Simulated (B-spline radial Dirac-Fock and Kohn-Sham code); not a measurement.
**Ra 7s: cross section and angular parameters**

System: the Ra atom, configuration [Rn] 7s2; threshold 4.55 eV (orbital energy of the model). These are calculated numbers from a radial B-spline solver; the model is Dirac-Hartree-Slater photoionisation with a Latter tail; cross sections with all multipoles, angular parameters from the dipole term and its interference with E2.

For linearly polarised light dσ/dΩ = σ/(4π) [1 + β P₂(cos θ) + (δ + γ cos²θ) sin θ cos φ], with θ from the polarisation vector and φ the angle between the beam and the projection of the electron momentum on the plane normal to the polarisation.

| hν (eV) | σ (kb) | β | γ |
| --- | --- | --- | --- |
| 51.2 | 14.6 | -0.297 | -0.102 |
| 58.2 | 12.6 | -0.071 | -0.097 |
| 80 | 8.88 | 0.419 | -0.049 |
| 118 | 5.74 | 0.854 | 0.042 |
| 129 | 5.18 | 0.932 | 0.066 |
| 137 | 4.83 | 0.982 | 0.082 |
| 197 | 3.12 | 1.224 | 0.186 |
| 237 | 2.47 | 1.318 | 0.239 |
| 285 | 1.95 | 1.399 | 0.292 |
| 300 | 1.83 | 1.419 | 0.307 |
| 400 | 1.24 | 1.517 | 0.385 |
| 437 | 1.10 | 1.543 | 0.408 |
| 568 | 0.760 | 1.608 | 0.467 |
| 593 | 0.715 | 1.617 | 0.475 |
| 798 | 0.463 | 1.675 | 0.521 |
| 814 | 0.449 | 1.678 | 0.524 |
| 839 | 0.429 | 1.683 | 0.527 |
| 879 | 0.400 | 1.691 | 0.532 |
| 1486.9 | 0.177 | 1.760 | 0.535 |
| 2000 | 0.110 | 1.790 | 0.488 |
| 2500 | 0.0768 | 1.809 | 0.431 |
| 2810 | 0.0633 | 1.818 | 0.392 |
| 3070 | 0.0546 | 1.824 | 0.359 |
| 3450 | 0.0448 | 1.832 | 0.311 |
| 3620 | 0.0413 | 1.835 | 0.290 |
| 4310 | 0.0306 | 1.846 | 0.207 |
| 5414.7 | 0.0205 | 1.858 | 0.093 |
| 6000 | 0.0171 | 1.862 | 0.042 |
| 9251.7 | ? | ? | ? |
| 10300 | 0.00629 | 1.882 | -0.169 |

Q: Give the values at Ga Kα (9251.7 eV).

A: σ = 0.00771 kb, β = 1.879, γ = -0.142. For an s subshell δ is negligible.
